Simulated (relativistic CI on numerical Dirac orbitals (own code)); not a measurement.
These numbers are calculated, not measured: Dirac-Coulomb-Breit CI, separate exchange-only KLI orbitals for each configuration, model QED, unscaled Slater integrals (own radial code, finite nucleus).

Configuration list (outside the closed core [Ne]): 3s, 3p, 3d, 4s, 4p, 4d, 4f, 5s, 5p, 5d, 5f, 5g, 6s, 6p, 6d, 7s, 7p. Levels of other configurations are missing.

At this charge energies of transitions that change n are usually good to better than 1 %, and those within a shell (Δn = 0) to a few per cent.

Outline of the computed level scheme of Fl CIV. Lowest level of each configuration: 3s ²S1/2 at 0.0 eV; 3p ²P°1/2 at 303.3 eV; 3d ²D3/2 at 4036.0 eV; 4s ²S1/2 at 10047.0 eV; 4p ²P°1/2 at 10167.9 eV; 4d ²D3/2 at 11675.3 eV; 4f ²F°5/2 at 11991.3 eV; 5s ²S1/2 at 14404.8 eV; 5p ²P°1/2 at 14463.9 eV.

Some strong electric-dipole decays among the lowest 15 levels: 4f ²F°5/2 → 3d ²D3/2 (1.6e+15 s⁻¹); 4f ²F°7/2 → 3d ²D5/2 (1.6e+15 s⁻¹); 4d ²D5/2 → 3p ²P°3/2 (7.9e+14 s⁻¹); 4p ²P°1/2 → 3s ²S1/2 (6.3e+14 s⁻¹); 4s ²S1/2 → 3p ²P°3/2 (5.6e+14 s⁻¹); 4d ²D3/2 → 3p ²P°1/2 (3.9e+14 s⁻¹); 5p ²P°1/2 → 3s ²S1/2 (3.2e+14 s⁻¹); 5s ²S1/2 → 3p ²P°3/2 (2.3e+14 s⁻¹).

Timing: the calculation behind this needed 0.99 s (wall time) on one thread (processor not recorded).
